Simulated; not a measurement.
Fe2+, configuration [Ar] 3d6. Method: scalar-relativistic Kohn-Sham, PBE, spin-unpolarised, spherical densities, finite nucleus; Fermi nuclear charge, rms radius 3.7377 fm; computed with a radial shooting solver on a logarithmic mesh with Libxc functionals.

Unscreened Slater integrals over Kohn-Sham orbitals (hartree).

integral      value
F0(3d,3d)   0.86161
F2(3d,3d)   0.39296
F4(3d,3d)   0.24337
F0(3d,3p)   0.94555
F2(3d,3p)   0.44213
G1(3d,3p)   0.54884
G3(3d,3p)   0.33083
F0(3d,3s)   0.96765
G2(3d,3s)   0.41504
F0(3d,2p)    1.2200
F2(3d,2p)   0.22172
G1(3d,2p)   0.16098
G3(3d,2p)  0.091324
F0(3p,3p)    1.0541
F2(3p,3p)   0.52682
F0(3p,3s)    1.0811
G1(3p,3s)   0.71628
F0(3p,2p)    1.4357
F2(3p,2p)   0.28204
G0(3p,2p)   0.10932
G2(3p,2p)   0.11445
F0(3s,3s)    1.1107
F0(3s,2p)    1.4798
G1(3s,2p)   0.12031
F0(2p,2p)    3.8796
F2(2p,2p)    1.8264

Derived for the open shells (J is the average intra-shell exchange parameter used in DFT+U). 3d: Racah B = F2/49 - 5 F4/441 = 0.005260 hartree, C = 35 F4/441 = 0.01932 hartree, C/B = 3.67, F4/F2 = 0.619, J = (F2 + F4)/14 = 0.04545 hartree.

Time and hardware: the run behind this took 0.07 s (wall time) on one thread (processor not recorded).
